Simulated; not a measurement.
Reactions of H$_{6}$NOSbSi (`N[SiH2][SbH][OH]`).

Computed with an electronic-structure code on PBE0-D4/def2-TZVP structures; ΔE is electronic, products minus reactants. CBS: MP2 limit from def2 TZ/QZ plus the TZ coupled-cluster correction, frozen cores. This one scheme is used for every species. Functionals use def2-TZVPP. Elements past krypton have def2 core potentials. For In, Sb outer-core shells are correlated without core-valence functions, which leaves a few kJ/mol of doubt a bond. Each species was taken in one conformer, which may not be the lowest. Close contacts that the SMILES don't draw, and that count in the energies: Cl···B 2.08 Å in `BC(C)(F)Cl`; Cl···B 2.10 Å in `BC(F)(Cl)[SiH2]N`.

```
                                                                         reaction  CCSD/CBS(def2) (eV)  PBE0-D4 (eV)  r2SCAN-D4 (eV)  CCSD(T)/CBS(def2) (eV)
          `N[SiH2][SbH][OH]` + `CC[SiH2]F` → `C[CH2][SbH][OH]` + `N[SiH2][SiH2]F`                 0.56          0.57            0.58                    0.55
                     `N[SiH2][SbH][OH]` + `O[SiH]` → `[OH][SbH][SiH3]` + `N[Si]O`                -0.80         -0.86           -0.89                   -0.81
        `N[SiH2][SbH][OH]` + `BC(C)(F)Cl` → `[CH3][SbH][OH]` + `BC(F)(Cl)[SiH2]N`                 0.21          0.31            0.26                    0.20
                 `N[SiH2][SbH][OH]` + `O[SiH3]` → `N[SiH2]O[SiH3]` + `[OH][SbH2]`                -1.08         -0.93           -1.04                   -1.04
                           `N[SiH2][SbH][OH]` + `BC` → `CB[SiH2]N` + `[OH][SbH2]`                 0.52          0.48            0.47                    0.53
        `N[SiH2][SbH][OH]` + `[SiH3][InH2]` → `N[SiH2][InH2]` + `[OH][SbH][SiH3]`                 0.06          0.06            0.06                    0.06
                       `N[SiH2][SbH][OH]` + `O=CO` → `N[SiH2]OC=O` + `[OH][SbH2]`                -0.79         -0.63           -0.75                   -0.76
                      `N[SiH2][SbH][OH]` + `BOC` → `BO[SiH2]N` + `[CH3][SbH][OH]`                -1.71         -1.49           -1.61                   -1.69
         `N[SiH2][SbH][OH]` + `N[SiH](O)Cl` → `N[SiH2]O[SiH](N)Cl` + `[OH][SbH2]`                -1.06         -0.94           -1.05                   -1.04
`N[SiH2][SbH][OH]` + `[SiH3]C1O[SiH2]1` → `N[SiH2]C1O[SiH2]1` + `[OH][SbH][SiH3]`                -0.12         -0.13           -0.14                   -0.12
```

Largest T1 diagnostic: 0.016, for `O=CO`.

Wall-clock times of runs on species here (4 to 13 atoms): PBE0-D4/def2-TZVPP single point (25 runs), 0.3 to 4.5 s each on 2 to 4 threads, plus one NVIDIA H100 GPU for 2 of the runs; r2SCAN-D4/def2-TZVPP single point (25 runs), 0.8 to 7 s each on 2 to 4 threads, plus one NVIDIA H100 GPU for 2 of the runs; CCSD(T)/def2-TZVPP single point (25 runs), 1 s to 9.4 min each on 2 to 4 threads, plus one NVIDIA H100 GPU for 3 of the runs; PBE0-D4/def2-TZVP vibrational analysis (20 runs), 6 s to 10 min each on 2 to 4 threads, plus one NVIDIA H100 GPU for one of the runs. They ran on various AMD EPYC, Arm Neoverse and Intel Xeon processors (where recorded). Some hosts and some GPUs were shared, and the program was a development build.
